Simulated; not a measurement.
Predict a relaxed structure of HfO tetraazaporphyrin (C16H8HfN8O), charge 0, singlet, at PBE-D4/def2-SVP.


```xyz
34

C    -0.2507    3.2294    2.7148
C     0.0795    2.2272    3.5910
C     0.4031    1.0454    2.7934
N     0.6432   -0.1614    3.3168
C     0.7509   -1.2932    2.6127
C     0.7962   -2.6240    3.2164
C     0.7490   -3.5351    2.1922
C     0.6744   -2.7778    0.9438
N     0.4798   -3.3385   -0.2546
C     0.2125   -2.6666   -1.3794
C    -0.2060   -3.3045   -2.6266
C    -0.5359   -2.3025   -3.5032
C    -0.3256   -1.0339   -2.8076
N    -0.6715    0.1557   -3.3110
C    -0.6720    1.3048   -2.6269
C    -1.2484    2.5506   -3.1305
C    -1.2014    3.4617   -2.1065
C    -0.5958    2.7896   -0.9580
N    -0.5086    3.3332    0.2607
C    -0.1354    2.6783    1.3654
N     0.3088    1.3728    1.4541
N    -0.2460    1.5048   -1.3277
N     0.1733   -1.2953   -1.5457
N     0.7283   -1.4285    1.2375
H    -0.5876    4.2501    2.9271
H     0.0754    2.2376    4.6866
H     0.8169   -2.7998    4.2976
H     0.7220   -4.6293    2.2409
H    -0.2675   -4.3900   -2.7625
H    -0.9297   -2.3781   -4.5229
H    -1.6659    2.6630   -4.1373
H    -1.5714    4.4927   -2.0810
Hf    1.1291    0.1845   -0.2155
O     2.8769    0.4770   -0.5540
```
Point group C4v (tolerance 0.1 Å). The metal has 5 neighbours: N 2.21 Å, N 2.21 Å, N 2.21 Å, N 2.21 Å, O 1.80 Å. This is one stationary point.

In the def2 sets Hf takes a core potential; there is no spin–orbit coupling. Single mean-field runs in def2-SVP are fitted with def2-universal-jkfit. The restricted singlet is unstable towards broken spin symmetry at other levels; at PBE-D4/def2-SVP this wasn't settled.

The PBE-D4/def2-SVP relaxation behind this (34 atoms in its input) took 28 s of wall time on one NVIDIA H100 GPU, with 2 threads of AMD EPYC 7R13. Command: `dft run in.yaml --threads 2 --pin off --events-out ev --progress --plain --max-ram 22528MiB --backend cuda --devices 0, --max-vram 18GiB`. The host and GPU were shared, so the time is rough. The program was a development build.
